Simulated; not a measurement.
Au(CO)I (AuCIO). The state is a singlet with charge 0. Geometry PBE0-D4/def2-SVP, basis def2-TZVP.

Cartesian coordinates in Å:
```
Au 0.2599 0.3549 -0.4198
C -0.5647 -0.7693 0.9099
O -1.0485 -1.4294 1.6907
I 1.3532 1.8437 -2.1808
```

| run | HOMO (eV) | LUMO (eV) |
| --- | --- | --- |
| A | -6.24 | -3.26 |
| B | -7.18 | -2.42 |
| C | -6.47 | -3.13 |
| D | -6.06 | -3.14 |
| E | -6.17 | -3.17 |
| F | -8.33 | -1.41 |

In the def2 sets Au, I take a core potential; there is no spin–orbit coupling.

**Question.** The runs used BLYP, CAM-B3LYP, PBE, PBE0, r2SCAN, revPBE. Estimate which is which.

**Answer.** A PBE (0 % exact exchange); B PBE0 (25 % exact exchange); C r2SCAN (0 % exact exchange); D BLYP (0 % exact exchange); E revPBE (0 % exact exchange); F CAM-B3LYP (range-separated). Exact exchange lowers occupied and raises empty levels; among semilocal functionals meta-GGAs tend to open the gap a little, and such runs are hard to tell apart. The gap grows from 2.92 eV (BLYP) to 6.92 eV (CAM-B3LYP).

Run times: 6 timed runs behind this (inputs of 4 atoms) took 2.3 to 4.7 s of wall time each (median 3 s), on 2 threads of Intel Xeon Platinum 8375C. Of these: PBE0-D4/def2-TZVP single point, 4.1 s. The hosts were shared with other jobs. The program was a development build.
